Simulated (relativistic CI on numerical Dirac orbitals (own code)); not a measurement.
Method of calculation: Dirac-Coulomb-Breit CI, KLI orbitals optimised for each configuration, a model potential for QED, unscaled Slater integrals (own radial code, finite nucleus).

The strongest absorption lines from the ground level of an ion, among the configurations computed and to levels below about 411 eV (vacuum wavelength in Å, gf): 34.825 (3.3), 36.811 (0.04), 43.299 (0.26).

(1) Which ion is it?
A. Cf58+
B. Th50+
C. Th52+
D. Pb42+

Answers

(1) B. Th50+ has 40 electrons and the ground level 4s2.4p6.4d4 3P_0; the strongest line goes to 4s2.4p6.4d3.4f 3D°_1. The pattern of lines fixes the number of electrons, and along that sequence the line energies rise steadily with the charge (about as its square where n changes within one kind of shell, about linearly where n is kept but much faster in heavy ions where fine structure, which grows about as Z⁴, sets the gap, and irregularly where shells cross), which fixes Z. Configurations outside the model, such as inner-shell arrays, can give stronger lines. At this charge energies of transitions that change n are usually good to better than 1 %, and those within a shell (Δn = 0) to a few per cent.

LS names give the leading component of a level, which can be under half, so a name can repeat, a term be missing and a line seem to break the LS rules.

The run behind this took 2.3 s of wall time on one thread of Intel Xeon Platinum 8259CL (Skylake/Cascade Lake). The host was shared with other jobs, which can slow a run.
